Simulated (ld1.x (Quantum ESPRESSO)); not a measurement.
## PBE TM dataset for zirconium (Zr), scalar-relativistic all-electron reference.

Zr (Z = 40), norm-conserving Troullier–Martins (Kleinman–Bylander form), made with ld1.x (Quantum ESPRESSO) 7.5 (PBE, scalar-relativistic). Core [Ar] 3d10 4s2, reference 4p6 4d2 5s2 5p0. Waves: 4p (bound): rc 2.10 bohr; 4d (bound): rc 1.75 bohr; 5s (bound): rc 3.05 bohr. Local part: the s channel. Core correction: none.

(1) Estimate the cutoffs (Ry, on a coarse ladder) from which the occupation-weighted sum of valence levels, in a spherical-Bessel basis at the reference potential, stays within 10 and 1 mRy of its value at 400 Ry.

(2) Does the potential have ghost states?

(3) Which valence shell sets the plane-wave cutoff?

(4) Tests: 4p6 4d2 5s1 5p0; 4p6 4d2 5s0 5p0; 4p6 4d1 5s0 5p0; 4p6 4d2 5s0 5p1; 4p6 4d2 5s1 5p1; 4p6 4d0 5s0 5p0; 4p6 4d2 5s1.5 5p0. Which has the largest error in its energy relative to the reference configuration, and how large is it?

## Answers

(1) 30 Ry and 40 Ry.

(2) No extra level below or beside the all-electron valence levels (p, d, s, f tested).

(3) 4d: its level needs 35 Ry to come within 1 mRy, against 21 Ry for 4p.

(4) 4p6 4d2 5s0 5p1, with -809 meV (all-electron minus pseudo) on +10.85 eV.

Cost: the run behind this took 3 s on one thread (processor not recorded).
